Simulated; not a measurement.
B₈C. The state is a singlet with charge 0. Geometry PBE0-D4/def2-SVP; atoms count from 1.

```xyz
9

C     1.668   -0.289    0.280
B    -0.009    1.320    1.630
B    -0.012    0.004    0.001
B    -1.327    1.127    0.893
B    -1.825    0.312   -0.304
B     1.318    0.627    1.280
B     1.374   -1.091   -0.829
B     0.079   -1.329   -1.624
B    -1.265   -0.681   -1.326
```

The restricted singlet is unstable towards broken spin symmetry in Hartree–Fock (as tested in another run); at PBE0-D4/def2-TZVP this wasn't settled. The structure comes from a short search, and lower isomers may exist.

Question: Estimate the Mulliken populations from the PBE0/def2-TZVP orbitals of the program.

Answer: 
```csv
atom,charge (e)
C1,0.10
B2,-0.02
B3,-0.04
B4,0.04
B5,0.08
B6,-0.08
B7,-0.08
B8,-0.02
B9,0.04
```
Mulliken values depend strongly on the basis.

Question: And the Mayer bond orders between heavy atoms (over 0.3)?

Answer: C1–B3 0.67 (1.73 Å); C1–B6 1.51 (1.40 Å); C1–B7 1.51 (1.40 Å); B2–B3 0.41 (2.09 Å); B2–B4 1.34 (1.52 Å); B2–B6 1.27 (1.54 Å); B3–B4 0.47 (1.95 Å); B3–B5 0.55 (1.86 Å); B3–B6 0.37 (1.95 Å); B3–B7 0.36 (1.95 Å); B3–B8 0.41 (2.10 Å); B3–B9 0.46 (1.95 Å); B4–B5 1.21 (1.53 Å); B5–B9 1.21 (1.53 Å); B7–B8 1.27 (1.54 Å); B8–B9 1.35 (1.52 Å).
